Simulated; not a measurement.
Rn II, 85 electrons, occupied as [Hg] 6p5 (the NIST ground configuration). All-electron calculation, scalar-relativistic Kohn-Sham, SCAN, spin-polarised, spherical densities, finite nucleus; open shells are filled with parallel spins first (spin-orbit coupling, left out, can overturn this in heavy ions); meta-GGA in the generalised Kohn-Sham scheme; Fermi nuclear charge, rms radius 5.6915 fm. Program: a radial shooting solver on a logarithmic mesh with Libxc functionals.

Normalised radial functions P(r) = r R(r), r in bohr:

r           6p up
0.001444   0.0024
0.001681   0.0030
0.001941   0.0038
0.00226    0.0049
0.002631   0.0062
0.003062   0.0079
0.003565   0.0101
0.004117   0.0126
0.004793   0.0159
0.00558    0.0201
0.006496   0.0252
0.007502   0.0311
0.008734   0.0385
0.01017    0.0473
0.01184    0.0574
0.01378    0.0688
0.01591    0.0806
0.01853    0.0934
0.02157    0.1056
0.02511    0.1159
0.02923    0.1222
0.03376    0.1224
0.0393     0.1140
0.04575    0.0943
0.05326    0.0617
0.062      0.0165
0.07161   -0.0352
0.08336   -0.0921
0.09705   -0.1411
0.113     -0.1691
0.1315    -0.1630
0.1519    -0.1188
0.1768    -0.0339
0.2059     0.0745
0.2397     0.1769
0.279      0.2386
0.3222     0.2327
0.3751     0.1479
0.4367    -0.0018
0.5084    -0.1778
0.5918    -0.3201
0.6835    -0.3778
0.7957    -0.3296
0.9263    -0.1733
1.078      0.0604
1.245      0.3114
1.45       0.5384
1.688      0.6932
1.965      0.7606
2.287      0.7319
2.642      0.6388
3.075      0.4994
3.58       0.3502
4.168      0.2188
4.852      0.1202
5.604      0.0599
6.524      0.0247
7.595      0.0085

6p up: eigenvalue -16.726 eV, 4 radial nodes at r = 0.0650, 0.186, 0.436, 1.04 bohr, <r> = 2.33 bohr, 90 % of the charge inside 3.40 bohr.

Time and hardware: the calculation behind this took 0.42 s (wall time) on one thread (processor not recorded).
